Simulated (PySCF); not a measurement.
**A fit for the ¹⁷O shielding**

GIAO PBE0/pcSseg-1 on GFN2-xTB geometries (PySCF 2.14.0 with density-fitted response routines, gas phase, non-relativistic):

```tsv
SMILES	IAO charge (e) of O	σ(O) (ppm)
O[Si@H]1C=CCN1	-0.786	279.2
C=CO[Si@@H]1CCCN1	-0.576	193.9
O[Si@@H]1C[SiH2]CCN1	-0.785	289.6
O[Si@H]1CCCNC1	-0.791	319.2
CC[C@@H]1CC[Si@@H](O)N1	-0.783	292.0
O[Si@H]1NCC[SiH2]1	-0.788	294.2
```

Q: Fit σ(O) as a line in the IAO charge of O. How well does it hold?

A: σ = -84.5 − 482.4 x, with x in e; correlation -0.96, rms deviation 11.2 ppm, largest 22.1 ppm at `O[Si@H]1CCCNC1`. A charge says how many electrons sit at the atom, not how easily they circulate, so such a line holds only within like compounds.

Q: A further member, `CN(C)[C@@H]1CN[Si@H](O)C1`, has x = -0.782. What does the line predict, and what does the calculation give?

A: The line gives 292.7 ppm; the calculation 289.0 ppm, a difference of -3.7 ppm, within the usual scatter of the fit.

Cost: 7 timed runs behind this (PBE0/pcSseg-1 NMR shielding; inputs of 13 to 23 atoms) needed 21 s to 1.7 min of wall time each (median 34 s), on one thread of Arm Neoverse N1 or Arm Neoverse V1. The hosts were shared with other jobs.
